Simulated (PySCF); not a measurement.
SnEt(vinyl)3, C8H14Sn.
Cartesian coordinates in Å at the PBE0-D3(BJ)/def2-SVP level; atoms count from 1:
```xyz
23
C8H14Sn angstrom
Sn    -0.088    0.021    0.079
C     -0.056    0.061    2.242
C      0.651   -1.147    2.844
H     -1.099    0.127    2.591
H      0.441    0.998    2.540
H      0.666   -1.106    3.946
H      0.158   -2.092    2.564
H      1.699   -1.214    2.511
C      1.923    0.012   -0.666
C      2.498    1.075   -1.237
H      2.507   -0.913   -0.579
H      1.968    2.026   -1.363
H      3.529    1.047   -1.611
C     -1.101    1.721   -0.741
C     -0.995    2.083   -2.023
H     -1.745    2.319   -0.083
H     -0.367    1.536   -2.737
H     -1.529    2.952   -2.429
C     -1.098   -1.744   -0.604
C     -2.152   -1.696   -1.425
H     -0.737   -2.727   -0.273
H     -2.555   -0.746   -1.795
H     -2.661   -2.603   -1.773
```

The closed-shell ground state was solved at several levels (PySCF, density fitting, gas phase). Atoms past krypton carry effective core potentials; spin–orbit coupling is left out.

```json
{"level": "PBE0/pcSseg-1 (def2-TZVP on Sn)", "basis functions": "256", "HOMO (eV)": "-7.16", "LUMO (eV)": "-0.31", "gap (eV)": "6.85", "dipole (D)": "0.30"}
{"level": "CAM-B3LYP/def2-SVPD", "basis functions": "304", "HOMO (eV)": "-8.45", "LUMO (eV)": "0.69", "gap (eV)": "9.14", "dipole (D)": "0.32"}
```

Task: Estimate the row for B3LYP/pcSseg-1 (def2-TZVP on Sn), a basis of 256 functions; the other rows only guide the guess.

Result: HOMO -6.94 eV, LUMO -0.51 eV, gap 6.43 eV, dipole 0.33 D.

Task: Over all these levels, which gives the widest orbital gap and which the narrowest?

Result: CAM-B3LYP/def2-SVPD (range-separated hybrid) has the widest, 9.14 eV, and B3LYP/pcSseg-1 (def2-TZVP on Sn) (global hybrid, 20 % exact exchange) the narrowest, 6.43 eV. Functional and basis both differ between the two, so the spread mixes both effects.

Task: How far do the dipole and the HOMO energy spread over the levels?

Result: The dipole runs from 0.30 to 0.33 D (mean 0.32 D) and the HOMO from -8.45 to -6.94 eV.

One conformer stands for the species.

Wall-clock times with 23 atoms in the input: B3LYP/pcSseg-1 Sn:def2-TZVP NMR shielding, 62 s; PBE0/pcSseg-1 Sn:def2-TZVP NMR shielding, 83 s; TDDFT CAM-B3LYP/def2-SVPD, 3 min. They ran on one thread of Arm Neoverse V1. Each time covers all that its run computed. The hosts were shared with other jobs, which can slow a run.
